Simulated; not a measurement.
Molecular dynamics of BCl$_{2}$FH$_{3}$N

The input (input.yaml):

```yaml
crystal:
  periodic: [false, false, false]
  atoms:
    - { symbol: B, position_ang: [0.024747, 0.170576, -0.058438] }
    - { symbol: F, position_ang: [0.112122, 0.088556, 1.507565] }
    - { symbol: "N", position_ang: [1.2549, -0.080385, -0.656794] }
    - { symbol: H, position_ang: [1.294737, -0.361874, -1.614158] }
    - { symbol: H, position_ang: [2.100346, 0.329627, -0.31688] }
    - { symbol: Cl, position_ang: [-1.496898, -0.495916, -0.652242] }
    - { symbol: Cl, position_ang: [-0.291202, 2.328838, 0.439478] }
    - { symbol: H, position_ang: [-0.075654, 1.11108, 1.568066] }
basis:
  gaussian: { orbitals: def2-SVP }
hamiltonian:
  xc: hf
md:
  timestep: 0.5
  n_steps: 200
  ensemble: nve
  temperature: 100.0
  initial_velocities: maxwell_boltzmann
  seed: 4447
```

Command:

```bash
$ dft run input.yaml --threads 1 --pin off --max-ram 2048MiB --backend cpu --events-out ev --progress --plain --runs-dir out
```

It starts at the highest image of a converged band. Of that band: The profile has 2 maxima (images 2, 5) with wells between them (image 4): this band takes more than one step, which may be the mechanism or a detour left from its start path. Neighbouring images differ by up to 2.3 eV, so the band resolves the path poorly. A vibrational analysis at the climbing image gives one clearly imaginary mode, 872i cm⁻¹: a first-order saddle point.

Output, in part (one step line in 3, the closing report, with atoms numbered from 0):

```
md step     0: t =     0.00 fs  T =   100.0 K  F+E_penalty+E_count = -29904.50188475 eV  E_kin = 0.077556 eV  conserved = -29904.42432875 eV  (36 SCF iters)
md step     3: t =     1.50 fs  T =    90.8 K  F+E_penalty+E_count = -29904.49458838 eV  E_kin = 0.070407 eV  conserved = -29904.42418180 eV  (37 SCF iters)
md step     6: t =     3.00 fs  T =    80.8 K  F+E_penalty+E_count = -29904.48689739 eV  E_kin = 0.062703 eV  conserved = -29904.42419477 eV  (38 SCF iters)
md step     9: t =     4.50 fs  T =    70.3 K  F+E_penalty+E_count = -29904.47880673 eV  E_kin = 0.054549 eV  conserved = -29904.42425795 eV  (28 SCF iters)
md step    12: t =     6.00 fs  T =    53.1 K  F+E_penalty+E_count = -29904.46524998 eV  E_kin = 0.041145 eV  conserved = -29904.42410489 eV  (28 SCF iters)
md step    15: t =     7.50 fs  T =    47.7 K  F+E_penalty+E_count = -29904.46121242 eV  E_kin = 0.037012 eV  conserved = -29904.42420007 eV  (28 SCF iters)
md step    18: t =     9.00 fs  T =    42.8 K  F+E_penalty+E_count = -29904.45746458 eV  E_kin = 0.033218 eV  conserved = -29904.42424636 eV  (27 SCF iters)
md step    21: t =    10.50 fs  T =    33.0 K  F+E_penalty+E_count = -29904.44970621 eV  E_kin = 0.025603 eV  conserved = -29904.42410296 eV  (28 SCF iters)
md step    24: t =    12.00 fs  T =    35.0 K  F+E_penalty+E_count = -29904.45140515 eV  E_kin = 0.027170 eV  conserved = -29904.42423474 eV  (26 SCF iters)
md step    27: t =    13.50 fs  T =    33.6 K  F+E_penalty+E_count = -29904.45023902 eV  E_kin = 0.026023 eV  conserved = -29904.42421629 eV  (28 SCF iters)
md step    30: t =    15.00 fs  T =    30.2 K  F+E_penalty+E_count = -29904.44757992 eV  E_kin = 0.023460 eV  conserved = -29904.42411993 eV  (28 SCF iters)
md step    33: t =    16.50 fs  T =    36.5 K  F+E_penalty+E_count = -29904.45253972 eV  E_kin = 0.028279 eV  conserved = -29904.42426028 eV  (28 SCF iters)
md step    36: t =    18.00 fs  T =    35.7 K  F+E_penalty+E_count = -29904.45187283 eV  E_kin = 0.027691 eV  conserved = -29904.42418211 eV  (27 SCF iters)
md step    39: t =    19.50 fs  T =    37.6 K  F+E_penalty+E_count = -29904.45332452 eV  E_kin = 0.029194 eV  conserved = -29904.42413036 eV  (28 SCF iters)
md step    42: t =    21.00 fs  T =    48.0 K  F+E_penalty+E_count = -29904.46148147 eV  E_kin = 0.037194 eV  conserved = -29904.42428792 eV  (38 SCF iters)
md step    45: t =    22.50 fs  T =    47.4 K  F+E_penalty+E_count = -29904.46093804 eV  E_kin = 0.036763 eV  conserved = -29904.42417497 eV  (38 SCF iters)
md step    48: t =    24.00 fs  T =    48.6 K  F+E_penalty+E_count = -29904.46189594 eV  E_kin = 0.037720 eV  conserved = -29904.42417632 eV  (28 SCF iters)
md step    51: t =    25.50 fs  T =    51.7 K  F+E_penalty+E_count = -29904.46437167 eV  E_kin = 0.040093 eV  conserved = -29904.42427822 eV  (38 SCF iters)
md step    54: t =    27.00 fs  T =    45.3 K  F+E_penalty+E_count = -29904.45928309 eV  E_kin = 0.035164 eV  conserved = -29904.42411868 eV  (28 SCF iters)
md step    57: t =    28.50 fs  T =    49.2 K  F+E_penalty+E_count = -29904.46235620 eV  E_kin = 0.038182 eV  conserved = -29904.42417454 eV  (28 SCF iters)
md step    60: t =    30.00 fs  T =    57.2 K  F+E_penalty+E_count = -29904.46863034 eV  E_kin = 0.044380 eV  conserved = -29904.42425064 eV  (27 SCF iters)
md step    63: t =    31.50 fs  T =    59.8 K  F+E_penalty+E_count = -29904.47050809 eV  E_kin = 0.046388 eV  conserved = -29904.42411963 eV  (28 SCF iters)
md step    66: t =    33.00 fs  T =    72.0 K  F+E_penalty+E_count = -29904.48010420 eV  E_kin = 0.055878 eV  conserved = -29904.42422578 eV  (28 SCF iters)
md step    69: t =    34.50 fs  T =    81.0 K  F+E_penalty+E_count = -29904.48705875 eV  E_kin = 0.062812 eV  conserved = -29904.42424632 eV  (37 SCF iters)
md step    72: t =    36.00 fs  T =    84.3 K  F+E_penalty+E_count = -29904.48946860 eV  E_kin = 0.065344 eV  conserved = -29904.42412471 eV  (37 SCF iters)
md step    75: t =    37.50 fs  T =    95.8 K  F+E_penalty+E_count = -29904.49853678 eV  E_kin = 0.074272 eV  conserved = -29904.42426451 eV  (38 SCF iters)
md step    78: t =    39.00 fs  T =   100.1 K  F+E_penalty+E_count = -29904.50181462 eV  E_kin = 0.077633 eV  conserved = -29904.42418158 eV  (39 SCF iters)
md step    81: t =    40.50 fs  T =   108.5 K  F+E_penalty+E_count = -29904.50822630 eV  E_kin = 0.084149 eV  conserved = -29904.42407752 eV  (38 SCF iters)
md step    84: t =    42.00 fs  T =   134.4 K  F+E_penalty+E_count = -29904.52849724 eV  E_kin = 0.104261 eV  conserved = -29904.42423658 eV  (38 SCF iters)
md step    87: t =    43.50 fs  T =   159.3 K  F+E_penalty+E_count = -29904.54767459 eV  E_kin = 0.123543 eV  conserved = -29904.42413151 eV  (38 SCF iters)
md step    90: t =    45.00 fs  T =   195.7 K  F+E_penalty+E_count = -29904.57585491 eV  E_kin = 0.151759 eV  conserved = -29904.42409628 eV  (38 SCF iters)
md step    93: t =    46.50 fs  T =   247.3 K  F+E_penalty+E_count = -29904.61609642 eV  E_kin = 0.191834 eV  conserved = -29904.42426199 eV  (36 SCF iters)
md step    96: t =    48.00 fs  T =   294.6 K  F+E_penalty+E_count = -29904.65256547 eV  E_kin = 0.228445 eV  conserved = -29904.42412054 eV  (37 SCF iters)
md step    99: t =    49.50 fs  T =   354.9 K  F+E_penalty+E_count = -29904.69936763 eV  E_kin = 0.275254 eV  conserved = -29904.42411324 eV  (37 SCF iters)
md step   102: t =    51.00 fs  T =   430.7 K  F+E_penalty+E_count = -29904.75823749 eV  E_kin = 0.334014 eV  conserved = -29904.42422333 eV  (36 SCF iters)
md step   105: t =    52.50 fs  T =   509.8 K  F+E_penalty+E_count = -29904.81943868 eV  E_kin = 0.395373 eV  conserved = -29904.42406614 eV  (36 SCF iters)
md step   108: t =    54.00 fs  T =   611.3 K  F+E_penalty+E_count = -29904.89825582 eV  E_kin = 0.474111 eV  conserved = -29904.42414475 eV  (34 SCF iters)
md step   111: t =    55.50 fs  T =   726.1 K  F+E_penalty+E_count = -29904.98739006 eV  E_kin = 0.563130 eV  conserved = -29904.42425973 eV  (34 SCF iters)
md step   114: t =    57.00 fs  T =   840.5 K  F+E_penalty+E_count = -29905.07601796 eV  E_kin = 0.651885 eV  conserved = -29904.42413282 eV  (34 SCF iters)
md step   117: t =    58.50 fs  T =   968.9 K  F+E_penalty+E_count = -29905.17571667 eV  E_kin = 0.751422 eV  conserved = -29904.42429503 eV  (33 SCF iters)
md step   120: t =    60.00 fs  T =  1090.5 K  F+E_penalty+E_count = -29905.27015652 eV  E_kin = 0.845775 eV  conserved = -29904.42438152 eV  (33 SCF iters)
md step   123: t =    61.50 fs  T =  1198.8 K  F+E_penalty+E_count = -29905.35399705 eV  E_kin = 0.929749 eV  conserved = -29904.42424833 eV  (33 SCF iters)
md step   126: t =    63.00 fs  T =  1308.2 K  F+E_penalty+E_count = -29905.43909887 eV  E_kin = 1.014625 eV  conserved = -29904.42447349 eV  (33 SCF iters)
md step   129: t =    64.50 fs  T =  1393.7 K  F+E_penalty+E_count = -29905.50526660 eV  E_kin = 1.080867 eV  conserved = -29904.42439971 eV  (33 SCF iters)
md step   132: t =    66.00 fs  T =  1464.5 K  F+E_penalty+E_count = -29905.56015205 eV  E_kin = 1.135806 eV  conserved = -29904.42434608 eV  (33 SCF iters)
md step   135: t =    67.50 fs  T =  1528.5 K  F+E_penalty+E_count = -29905.60995501 eV  E_kin = 1.185432 eV  conserved = -29904.42452265 eV  (33 SCF iters)
md step   138: t =    69.00 fs  T =  1566.1 K  F+E_penalty+E_count = -29905.63897426 eV  E_kin = 1.214623 eV  conserved = -29904.42435112 eV  (36 SCF iters)
md step   141: t =    70.50 fs  T =  1595.7 K  F+E_penalty+E_count = -29905.66197194 eV  E_kin = 1.237560 eV  conserved = -29904.42441189 eV  (33 SCF iters)
md step   144: t =    72.00 fs  T =  1609.9 K  F+E_penalty+E_count = -29905.67309841 eV  E_kin = 1.248603 eV  conserved = -29904.42449578 eV  (33 SCF iters)
md step   147: t =    73.50 fs  T =  1601.2 K  F+E_penalty+E_count = -29905.66617781 eV  E_kin = 1.241837 eV  conserved = -29904.42434036 eV  (33 SCF iters)
md step   150: t =    75.00 fs  T =  1590.5 K  F+E_penalty+E_count = -29905.65794539 eV  E_kin = 1.233490 eV  conserved = -29904.42445532 eV  (33 SCF iters)
md step   153: t =    76.50 fs  T =  1565.9 K  F+E_penalty+E_count = -29905.63887173 eV  E_kin = 1.214434 eV  conserved = -29904.42443809 eV  (33 SCF iters)
md step   156: t =    78.00 fs  T =  1527.9 K  F+E_penalty+E_count = -29905.60930122 eV  E_kin = 1.185015 eV  conserved = -29904.42428574 eV  (33 SCF iters)
md step   159: t =    79.50 fs  T =  1496.7 K  F+E_penalty+E_count = -29905.58504602 eV  E_kin = 1.160786 eV  conserved = -29904.42426025 eV  (33 SCF iters)
md step   162: t =    81.00 fs  T =  1479.3 K  F+E_penalty+E_count = -29905.57148748 eV  E_kin = 1.147285 eV  conserved = -29904.42420288 eV  (33 SCF iters)
md step   165: t =    82.50 fs  T =  1486.4 K  F+E_penalty+E_count = -29905.57690561 eV  E_kin = 1.152761 eV  conserved = -29904.42414448 eV  (33 SCF iters)
md step   168: t =    84.00 fs  T =  1525.4 K  F+E_penalty+E_count = -29905.60732469 eV  E_kin = 1.183040 eV  conserved = -29904.42428515 eV  (38 SCF iters)
md step   171: t =    85.50 fs  T =  1576.1 K  F+E_penalty+E_count = -29905.64673009 eV  E_kin = 1.222353 eV  conserved = -29904.42437752 eV  (37 SCF iters)
md step   174: t =    87.00 fs  T =  1624.4 K  F+E_penalty+E_count = -29905.68409958 eV  E_kin = 1.259789 eV  conserved = -29904.42431019 eV  (38 SCF iters)
md step   177: t =    88.50 fs  T =  1672.8 K  F+E_penalty+E_count = -29905.72178777 eV  E_kin = 1.297350 eV  conserved = -29904.42443809 eV  (38 SCF iters)
md step   180: t =    90.00 fs  T =  1700.6 K  F+E_penalty+E_count = -29905.74324462 eV  E_kin = 1.318898 eV  conserved = -29904.42434678 eV  (39 SCF iters)
md step   183: t =    91.50 fs  T =  1721.7 K  F+E_penalty+E_count = -29905.75947712 eV  E_kin = 1.335276 eV  conserved = -29904.42420106 eV  (37 SCF iters)
md step   186: t =    93.00 fs  T =  1756.4 K  F+E_penalty+E_count = -29905.78655389 eV  E_kin = 1.362217 eV  conserved = -29904.42433666 eV  (38 SCF iters)
md step   189: t =    94.50 fs  T =  1791.3 K  F+E_penalty+E_count = -29905.81349574 eV  E_kin = 1.389298 eV  conserved = -29904.42419761 eV  (37 SCF iters)
md step   192: t =    96.00 fs  T =  1840.0 K  F+E_penalty+E_count = -29905.85132568 eV  E_kin = 1.427045 eV  conserved = -29904.42428115 eV  (39 SCF iters)
md step   195: t =    97.50 fs  T =  1885.5 K  F+E_penalty+E_count = -29905.88678684 eV  E_kin = 1.462333 eV  conserved = -29904.42445338 eV  (37 SCF iters)
md step   198: t =    99.00 fs  T =  1904.3 K  F+E_penalty+E_count = -29905.90123956 eV  E_kin = 1.476904 eV  conserved = -29904.42433599 eV  (38 SCF iters)
md step   200: t =   100.00 fs  T =  1908.7 K  F+E_penalty+E_count = -29905.90472368 eV  E_kin = 1.480306 eV  conserved = -29904.42441804 eV  (37 SCF iters)
Total energy: -29905.90472368 eV, -1099.0217276451 hartree
Atom 0 at    -0.059674     0.634414    -0.551794 Å, force    -0.052249    -0.283642     0.170459 eV/Å
Atom 1 at     0.251005    -0.396703     2.524832 Å, force    -0.020927    -0.047047     0.212797 eV/Å
Atom 2 at     1.254676     0.238528    -0.893433 Å, force    -1.293557    -0.687502     0.614267 eV/Å
Atom 3 at     1.496881    -0.741727    -0.996408 Å, force    -0.261684     0.689481    -0.121736 eV/Å
Atom 4 at     1.977380     0.776471    -0.464017 Å, force     0.276692     0.106876    -0.199120 eV/Å
Atom 5 at    -1.553954    -0.419958    -0.706756 Å, force     1.323303     0.697598    -0.090757 eV/Å
Atom 6 at    -0.284688     2.288413     0.128376 Å, force    -0.021924    -0.520531    -0.330714 eV/Å
Atom 7 at    -0.086462    -0.465438     3.361779 Å, force     0.050346     0.044767    -0.255197 eV/Å
Dipole moment:     0.428088    -0.294311     0.445648 e Å
```

All steps were run. The conserved energy stayed within 0.036 meV per atom of its start (net change -0.011 meV per atom), so the integration is sound. The kinetic energy rose, since the run started high on the potential surface and went downhill. It ends in pieces (BCl2H2N + FH), so much of that is their flight and rotation, not heat. A run of 0.1 ps of so small a system gives no equilibrium averages. The orbitals stay closed-shell, which can raise the energy where a bond breaks towards radicals; this wasn't checked here.

Between its relaxed ends the band would form B1–Cl7, F2–H8 and break B1–F2, Cl7–H8. These pairs go: B1–Cl7 2.24 → 1.80 Å, F2–H8 1.04 → 0.91 Å, B1–F2 1.57 → 3.26 Å, Cl7–H8 1.67 → 4.25 Å. In the last frame they stand as after the step (other bonds may differ from the relaxed reactants and products). It ends as BCl2H2N + FH. Pairs count as bonded within 1.25 times the sum of covalent radii (0.12 Å more for H–H).

Last frame:

```xyz
8
Properties=species:S:1:pos:R:3
B -0.060 0.634 -0.552
F 0.251 -0.397 2.525
N 1.255 0.238 -0.893
H 1.497 -0.742 -0.996
H 1.977 0.776 -0.464
Cl -1.554 -0.420 -0.707
Cl -0.285 2.288 0.128
H -0.086 -0.465 3.362
```

Run time: 3.6 min on 1 thread of Intel(R) Xeon(R) 6975P-C (Granite Rapids), on a shared host, peak memory 0.19 GiB.
